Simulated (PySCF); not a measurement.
Structure elucidation problem

An unknown has the formula C₇H₇FO. Its calculated NMR data are:

$^{1}$H NMR (400 MHz, computed): δ 7.30 (td, J = 9.2, 6.1 Hz, 1H), 6.81 (dd, J = 9.3, 2.3 Hz, 1H), 6.68 (ddd, J = 9.1, 8.6, 2.1 Hz, 1H), 6.31 (dt, J = 11.6, 2.2 Hz, 1H), 3.67 (s, 3H).

$^{13}$C{$^{1}$H} NMR (computed): δ 176.6 (C, d, J = 313.2 Hz), 171.3 (C, d, J = 6.2 Hz), 140.2 (CH, d, J = 7.3 Hz), 120.6 (CH), 113.8 (CH, d, J = 18.8 Hz), 103.2 (CH, d, J = 23.5 Hz), 54.7 (CH3).

Theoretical values (PySCF 2.14.0 with density-fitted response routines): structure optimised with PBE0-D3(BJ)/def2-SVP, σ from GIAO-CAM-B3LYP/pcSseg-1, spin–spin couplings from B3LYP/pcJ-1 (spin–dipole term only in couplings to heteroatoms). Fast rotation and ring inversion assumed for equivalent nuclei, isolated molecule, single conformer, relativity neglected.

References, each an isolated molecule treated in the same way: TMS for $^{1}$H, $^{13}$C.

Question: Which of these isomers gave the spectra?
A. OCc1ccc(F)cc1
B. COc1cccc(F)c1
C. FCOc1ccccc1

Answer: B. 

1. Rings plus π bonds: 4 (1 ring in the answer).
2. 7 carbon signals for 7 carbons: no two carbons are equivalent.
3. Carbon types of the structure: 2 × C, 4 × CH, 1 × CH3, which accounts for all hydrogens.
4. δC 176.6: aromatic carbon bearing fluorine; the electronegative substituent deshields the carbon that carries it.
5. δC 171.3: aromatic carbon bearing oxygen; an ipso carbon deshielded by its heteroatom.
6. δC 140.2, 120.6, 113.8, 103.2: aromatic CH.
7. δC 54.7: methyl carbon bonded to O; deshielded by the electronegative neighbour.
8. δH 3.67: hydrogen on a methyl carbon bonded to O; its carbon carries O, an electronegative neighbour.
9. The protons at 6.81 and 7.30 share a coupling of 9.3 Hz (vicinal, an ortho-type coupling).
10. The protons at 7.30 and 6.68 share a coupling of 9.1 Hz (vicinal, an ortho-type coupling).

The others: OCc1ccc(F)cc1 would give 5 carbon signals, not 7; FCOc1ccccc1 would give 5 carbon signals, not 7.

C–F couplings over four or more bonds (about 3 Hz to the para carbon of a fluoroarene) are left out. Common functionals overestimate the size of one-bond C–F couplings by tens of Hz; these are unscaled. Multiplet labels drop couplings under 1 Hz and merge nearly equal ones. Unscaled 3J(H,H) at this level run about 10 % above measured values. Shifts are as computed, not scaled to solution data. Of 1211 compounds with measured shifts, 218 miss one by over three times the rms of a fit or turn the order of signals round; such compounds aren't used in these exercises.

Wall-clock times with 16 atoms in the input: CAM-B3LYP/pcSseg-1 NMR shielding (3 runs), 32 to 33 s each; B3LYP/pcJ-1 indirect spin-spin coupling, 68 s. They ran on one thread of Arm Neoverse V1 (where recorded). This isn't a like-for-like benchmark. Some hosts were shared with other jobs, which can slow a run.
